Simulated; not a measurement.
Reactions of BrH3O2Sn (`[OH][SnH]([OH])[Br]`).

Program: an electronic-structure code. Geometries: PBE0-D4/def2-TZVP. ΔE: electronic, gas phase. CCSD(T)/CBS adds triple-zeta CCSD(T) − MP2 to the extrapolated MP2 energy (def2 sets, frozen cores). This one scheme is used for every species, atoms too. Double bonds are as drawn, so ΔE can hold a change between cis and trans. Functionals use def2-TZVPP. No spin–orbit coupling; open shells (•) take unrestricted orbitals. Spin–orbit coupling would lower the free atoms: a little for O; clearly for Br; strongly for Sn. Elements past krypton have def2 core potentials. Bonds to Br, Ge, Sn are less sure, by a few kJ/mol each and by 10 to 20 or more in all where they break to atoms, as the def2 sets lack core-valence functions. Scalar relativity is left out up to krypton. One conformer a species, not always the lowest.

| reaction | CCSD(T)/CBS(def2) (kJ/mol) |
| --- | --- |
| `[OH][SnH]([OH])[Br]` + `F[Si](F)(F)Br` → `[OH][SnH]([Br])[Br]` + `O[Si](F)(F)F` | ? |
| `[OH][SnH]([OH])[Br]` + `BBBr` → `[BH2][SnH]([OH])[OH]` + `BrBBr` | 39 |
| `[OH][SnH]([OH])[Br]` + `FBBr` → `[OH][SnH2][OH]` + `FB(Br)Br` | 51 |
| `[OH][SnH]([OH])[Br]` → Br• + 3 H• + 2 O• + Sn• | 2190 |
| `[OH][SnH]([OH])[Br]` + HBr → `[OH][SnH]([Br])[Br]` + H₂O | -80 |
| `[OH][SnH]([OH])[Br]` + HCl → `[OH][SnH]([Cl])[Br]` + H₂O | -65 |
| `[OH][SnH]([OH])[Br]` + `[AlH2]/[CH]=C/Cl` → `[OH][SnH2][Br]` + `O/[C]([AlH2])=C\Cl` | 96 |
| `[OH][SnH]([OH])[Br]` + `[CH3][GeH]([F])[SiH3]` → `[CH3][SnH]([OH])[Br]` + `[OH][GeH]([F])[SiH3]` | -14 |
| `[OH][SnH]([OH])[Br]` + `COB(O)O[SiH3]` → `C[O][SnH]([OH])[OH]` + `OB(Br)O[SiH3]` | ? |
| `[OH][SnH]([OH])[Br]` + H₂O → `[OH][SnH]([OH])[OH]` + HBr | ? |

Q: Fill in the missing values. (An estimate is asked.)

A: the program gave: `[OH][SnH]([OH])[Br]` + `F[Si](F)(F)Br` → `[OH][SnH]([Br])[Br]` + `O[Si](F)(F)F`: -108.3 kJ/mol; `[OH][SnH]([OH])[Br]` + `COB(O)O[SiH3]` → `C[O][SnH]([OH])[OH]` + `OB(Br)O[SiH3]`: +117.9 kJ/mol; `[OH][SnH]([OH])[Br]` + H₂O → `[OH][SnH]([OH])[OH]` + HBr: +82.3 kJ/mol.

Largest T1 diagnostic: 0.014, for `[OH][SnH]([OH])[OH]`.

Wall times of runs on species here (2 to 13 atoms): PBE0-D4/def2-TZVPP single point (24 runs), 0.2 to 4.9 s each on 2 to 4 threads, plus one NVIDIA H100 GPU for one of the runs; PBE0-D4/def2-TZVP vibrational analysis (21 runs), 0.8 s to 2.6 min each on 2 to 4 threads, plus one NVIDIA H100 GPU for 2 of the runs. They ran on various AMD EPYC, Arm Neoverse and Intel Xeon processors (where recorded). Some hosts and some GPUs were shared, and the program was a development build.
